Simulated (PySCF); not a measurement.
C$_{4}$H$_{14}$B$_{2}$, singlet, geometry from GFN2-xTB; PySCF with DF-M062X/6-31G**.

Here is a job for PySCF.
```python
from pyscf import gto, scf, dft

mol = gto.M(
    atom='''
B     0.922987   -0.012720   -0.000724
B    -0.922987    0.012720    0.000724
H     0.013216    0.959393   -0.006688
C     1.767173   -0.014849    1.361971
H     2.405765   -0.893964    1.430934
H     1.148190   -0.000090    2.255862
H     2.429751    0.847219    1.418795
C     1.764772   -0.033825   -1.364742
H     2.403253   -0.913823   -1.422587
H     2.427238    0.827361   -1.434726
H     1.144216   -0.031501   -2.257661
H    -0.013216   -0.959393    0.006688
C    -1.764772    0.033825    1.364742
H    -2.427238   -0.827361    1.434726
H    -2.403253    0.913823    1.422587
H    -1.144216    0.031501    2.257661
C    -1.767173    0.014849   -1.361971
H    -2.429751   -0.847219   -1.418795
H    -1.148190    0.000090   -2.255862
H    -2.405765    0.893964   -1.430934
''',
    basis='6-31g**',
    charge=0,
    spin=0,
    verbose=4,
)

mf = dft.RKS(mol)
mf.xc = 'm062x'
mf.diis_space = 20
mf = mf.density_fit(auxbasis='def2-universal-jkfit')
mf.kernel()
```

The log (banner, timings and long lists left out):

```
PySCF version 2.14.0

[INPUT] verbose = 4
[INPUT] num. atoms = 20
[INPUT] num. electrons = 48
[INPUT] charge = 0
[INPUT] spin (= nelec alpha-beta = 2S) = 0
[INPUT] symmetry False subgroup None
[INPUT] Mole.unit = angstrom
[INPUT] Symbol           X                Y                Z      unit          X                Y                Z       unit  Magmom
[INPUT]  1 B      0.922987000000  -0.012720000000  -0.000724000000 AA    1.744192646534  -0.024037316304  -0.001368161714 Bohr   0.0
[INPUT]  2 B     -0.922987000000   0.012720000000   0.000724000000 AA   -1.744192646534   0.024037316304   0.001368161714 Bohr   0.0
[INPUT]  3 H      0.013216000000   0.959393000000  -0.006688000000 AA    0.024974620462   1.812990015825  -0.012638488321 Bohr   0.0
[INPUT]  4 C      1.767173000000  -0.014849000000   1.361971000000 AA    3.339472984726  -0.028060543224   2.573752179600 Bohr   0.0
[INPUT]  5 H      2.405765000000  -0.893964000000   1.430934000000 AA    4.546236970064  -1.689347125221   2.704073362328 Bohr   0.0
[INPUT]  6 H      1.148190000000  -0.000090000000   2.255862000000 AA    2.169764638964  -0.000170075351   4.262961354814 Bohr   0.0
[INPUT]  7 H      2.429751000000   0.847219000000   1.418795000000 AA    4.591563940888   1.601011877528   2.681133976902 Bohr   0.0
[INPUT]  8 C      1.764772000000  -0.033825000000  -1.364742000000 AA    3.334935752301  -0.063919986163  -2.578988610691 Bohr   0.0
[INPUT]  9 H      2.403253000000  -0.913823000000  -1.422587000000 AA    4.541489978039  -1.726875196328  -2.688299818367 Bohr   0.0
[INPUT] 10 H      2.427238000000   0.827361000000  -1.434726000000 AA    4.586815059137   1.563485696146  -2.711239203793 Bohr   0.0
[INPUT] 11 H      1.144216000000  -0.031501000000  -2.257661000000 AA    2.162254867345  -0.059528262650  -4.266360972112 Bohr   0.0
[INPUT] 12 H     -0.013216000000  -0.959393000000   0.006688000000 AA   -0.024974620462  -1.812990015825   0.012638488321 Bohr   0.0
[INPUT] 13 C     -1.764772000000   0.033825000000   1.364742000000 AA   -3.334935752301   0.063919986163   2.578988610691 Bohr   0.0
[INPUT] 14 H     -2.427238000000  -0.827361000000   1.434726000000 AA   -4.586815059137  -1.563485696146   2.711239203793 Bohr   0.0
[INPUT] 15 H     -2.403253000000   0.913823000000   1.422587000000 AA   -4.541489978039   1.726875196328   2.688299818367 Bohr   0.0
[INPUT] 16 H     -1.144216000000   0.031501000000   2.257661000000 AA   -2.162254867345   0.059528262650   4.266360972112 Bohr   0.0
[INPUT] 17 C     -1.767173000000   0.014849000000  -1.361971000000 AA   -3.339472984726   0.028060543224  -2.573752179600 Bohr   0.0
[INPUT] 18 H     -2.429751000000  -0.847219000000  -1.418795000000 AA   -4.591563940888  -1.601011877528  -2.681133976902 Bohr   0.0
[INPUT] 19 H     -1.148190000000   0.000090000000  -2.255862000000 AA   -2.169764638964   0.000170075351  -4.262961354814 Bohr   0.0
[INPUT] 20 H     -2.405765000000   0.893964000000  -1.430934000000 AA   -4.546236970064   1.689347125221  -2.704073362328 Bohr   0.0

nuclear repulsion = 222.667934757925
number of shells = 78
number of NR pGTOs = 260
number of NR cGTOs = 154
basis = 6-31g**
ecp = {}

******** <class 'pyscf.df.df_jk.DFRKS'> ********
method = DFRKS
initial guess = minao
damping factor = 0
level_shift factor = 0
DIIS = <class 'pyscf.scf.diis.CDIIS'>
diis_start_cycle = 1
diis_space = 20
diis_damp = 0
SCF conv_tol = 1e-09
SCF conv_tol_grad = None
SCF max_cycles = 50
direct_scf = False
XC library pyscf.dft.libxc version 7.1.2
    S. Lehtola, C. Steigemann, M. J. T. Oliveira, and M. A. L. Marques,  SoftwareX 7, 1–5 (2018)
XC functionals = m062x
    Y. Zhao and D. G. Truhlar,  Theor. Chem. Acc. 120, 215 (2008)
    Y. Zhao and D. G. Truhlar,  Theor. Chem. Acc. 120, 215 (2008)
radial grids:
    Treutler-Ahlrichs [JCP 102, 346 (1995); DOI:10.1063/1.469408] (M4) radial grids

becke partition: Becke, JCP 88, 2547 (1988); DOI:10.1063/1.454033
pruning grids: <function nwchem_prune>
grids dens level: 3
symmetrized grids: False
atomic radii adjust function: <function treutler_atomic_radii_adjust>
small_rho_cutoff = 0
Set gradient conv threshold to 3.16228e-05
Initial guess from minao.
tot grids = 221880
******** <class 'pyscf.df.df.DF'> ********
auxbasis = def2-universal-jkfit
init E= -210.988016561969
  HOMO = -0.352392218324893  LUMO = -0.0364251176792978  gap/eV = 8.59790
cycle= 1 E= -210.410393542831  delta_E= 0.578  |g|= 0.445  |ddm|= 3.44
  HOMO = -0.294226057444844  LUMO = 0.0654341654568333  gap/eV = 9.78685
cycle= 2 E= -210.437377410103  delta_E= -0.027  |g|= 0.337  |ddm|= 0.621
  HOMO = -0.348286450453728  LUMO = 0.0423287327250854  gap/eV = 10.62918
cycle= 3 E= -210.466904927968  delta_E= -0.0295  |g|= 0.0266  |ddm|= 0.277
  HOMO = -0.348203051722598  LUMO = 0.0430604146999229  gap/eV = 10.64682
cycle= 4 E= -210.467145022212  delta_E= -0.00024  |g|= 0.00608  |ddm|= 0.0476
  HOMO = -0.347159832878711  LUMO = 0.0447416538373164  gap/eV = 10.66418
cycle= 5 E= -210.467156568713  delta_E= -1.15e-05  |g|= 0.00175  |ddm|= 0.01
  HOMO = -0.347504910587075  LUMO = 0.0443417651675313  gap/eV = 10.66269
cycle= 6 E= -210.467157572291  delta_E= -1e-06  |g|= 0.000163  |ddm|= 0.00306
  HOMO = -0.347490137209133  LUMO = 0.0443947351832685  gap/eV = 10.66373
cycle= 7 E= -210.467157582387  delta_E= -1.01e-08  |g|= 2.94e-05  |ddm|= 0.000312
  HOMO = -0.347490193108487  LUMO = 0.044395644101451  gap/eV = 10.66376
cycle= 8 E= -210.467157582677  delta_E= -2.91e-10  |g|= 6.56e-06  |ddm|= 5.47e-05
  HOMO = -0.347490700083729  LUMO = 0.0443954656811072  gap/eV = 10.66377
Extra cycle  E= -210.46715758269  delta_E= -1.24e-11  |g|= 2.85e-06  |ddm|= 1.53e-05
converged SCF energy = -210.46715758269
```
